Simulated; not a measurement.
## Molecular dynamics of C

Input:

```yaml
accuracy: low
crystal:
  lattice:
    - [7.398, 0.0, 0.0]
    - [-3.699, 6.406856, 0.0]
    - [0.0, 0.0, 13.0]
  atoms:
    - { symbol: C, position: [0.0, 0.0, 0.0769231] }
    - { symbol: C, position: [0.22222222, 0.11111111, 0.0769231] }
    - { symbol: C, position: [0.0, 0.33333333, 0.0769231] }
    - { symbol: C, position: [0.22222222, 0.44444444, 0.0769231] }
    - { symbol: C, position: [0.0, 0.66666666, 0.0769231] }
    - { symbol: C, position: [0.22222222, 0.77777777, 0.0769231] }
    - { symbol: C, position: [0.33333333, 0.0, 0.0769231] }
    - { symbol: C, position: [0.55555556, 0.11111111, 0.0769231] }
    - { symbol: C, position: [0.33333333, 0.33333333, 0.0769231] }
    - { symbol: C, position: [0.55555556, 0.44444444, 0.0769231] }
    - { symbol: C, position: [0.33333333, 0.66666666, 0.0769231] }
    - { symbol: C, position: [0.55555555, 0.77777777, 0.0769231] }
    - { symbol: C, position: [0.66666667, 0.0, 0.0769231] }
    - { symbol: C, position: [0.88888889, 0.11111111, 0.0769231] }
    - { symbol: C, position: [0.66666667, 0.33333333, 0.0769231] }
    - { symbol: C, position: [0.88888889, 0.44444444, 0.0769231] }
    - { symbol: C, position: [0.66666667, 0.66666666, 0.0769231] }
    - { symbol: C, position: [0.88888889, 0.77777777, 0.0769231] }
basis:
  ecutwfc: 420.0
kpoints:
  mp_grid: { grid: [2, 2, 1] }
hamiltonian:
  xc: pbe
  dispersion: d3bj
scf:
  occupations: { method: fermi_dirac, width: 0.05 }
  lower_state_search: "off"
md:
  timestep: 1.5
  n_steps: 170
  ensemble: nvt_langevin
  temperature: 300.0
  initial_velocities: maxwell_boltzmann
  seed: 271064
  friction: 0.005
```

Run as:

```bash
$ dft run input.yaml --threads 1 --pin off --max-ram 3072MiB --backend cpu --events-out ev --progress --plain --runs-dir out
```

It starts from a relaxed structure.

Output, in part (step lines):

```
md step     0: t =     0.00 fs  T =   283.3 K  F+E_penalty+E_count = -4518.12061979 eV  E_kin = 0.659226 eV  (7 SCF iters)
md step     1: t =     1.50 fs  T =   271.1 K  F+E_penalty+E_count = -4518.07780544 eV  E_kin = 0.630851 eV  (10 SCF iters)
md step     2: t =     3.00 fs  T =   228.1 K  F+E_penalty+E_count = -4517.95978157 eV  E_kin = 0.530675 eV  (9 SCF iters)
md step     3: t =     4.50 fs  T =   151.3 K  F+E_penalty+E_count = -4517.81058441 eV  E_kin = 0.352104 eV  (9 SCF iters)
md step     4: t =     6.00 fs  T =    98.5 K  F+E_penalty+E_count = -4517.68707200 eV  E_kin = 0.229166 eV  (8 SCF iters)
md step     5: t =     7.50 fs  T =    73.2 K  F+E_penalty+E_count = -4517.62649269 eV  E_kin = 0.170408 eV  (6 SCF iters)
md step     6: t =     9.00 fs  T =    81.4 K  F+E_penalty+E_count = -4517.63366581 eV  E_kin = 0.189479 eV  (6 SCF iters)
md step     7: t =    10.50 fs  T =   101.1 K  F+E_penalty+E_count = -4517.68469295 eV  E_kin = 0.235298 eV  (6 SCF iters)
[... lines left out ...]
md step   169: t =   253.50 fs  T =   221.0 K  F+E_penalty+E_count = -4517.70128746 eV  E_kin = 0.514207 eV  (6 SCF iters)
md step   170: t =   255.00 fs  T =   230.4 K  F+E_penalty+E_count = -4517.70975416 eV  E_kin = 0.535977 eV  (8 SCF iters)
```

The steps, from the saved trajectory:

```tsv
time (fs)	T (K)	potential energy less start (eV)
0.0	283	0.000
7.5	73	0.494
15.0	147	0.348
22.5	185	0.316
30.0	132	0.453
37.5	153	0.370
45.0	136	0.410
52.5	160	0.310
60.0	127	0.373
67.5	189	0.190
75.0	78	0.468
82.5	172	0.244
90.0	173	0.249
97.5	122	0.389
105.0	137	0.380
112.5	174	0.329
120.0	175	0.340
127.5	162	0.385
135.0	165	0.368
142.5	185	0.370
150.0	212	0.332
157.5	216	0.416
165.0	139	0.522
172.5	228	0.331
180.0	185	0.423
187.5	194	0.366
195.0	213	0.397
202.5	229	0.373
210.0	227	0.349
217.5	203	0.362
225.0	162	0.410
232.5	150	0.429
240.0	202	0.339
247.5	152	0.516
255.0	230	0.411
```

All steps were run. The mean temperature of the second half is 37 % below the set value. A run of 0.26 ps of so small a system gives no equilibrium averages. Limits of this set-up: coarse k mesh, slab without dipole correction, low accuracy level.

Mean squared displacements from the first frame to the last, about the centre of mass: C 0.00 Å².

Last frame:

```xyz
18
Lattice="7.3980 0.0000 0.0000 -3.6990 6.4069 0.0000 0.0000 0.0000 13.0000" Properties=species:S:1:pos:R:3
C -0.082 -0.048 1.346
C 1.124 0.683 1.293
C -1.354 2.107 1.406
C -0.114 2.849 1.281
C -2.545 4.232 1.353
C -1.317 4.968 1.183
C 2.387 -0.042 1.287
C 3.610 0.678 1.298
C 1.114 2.094 1.324
C 2.334 2.830 1.388
C -0.078 4.264 1.250
C 1.164 4.985 1.238
C 4.892 -0.019 1.288
C 6.085 0.705 1.348
C 3.571 2.092 1.351
C 4.823 2.825 1.361
C 2.388 4.240 1.337
C 3.595 4.913 1.343
```

The run took 17 min on 1 thread of Arm Neoverse V1, with other jobs on the host, peak memory 0.71 GiB.
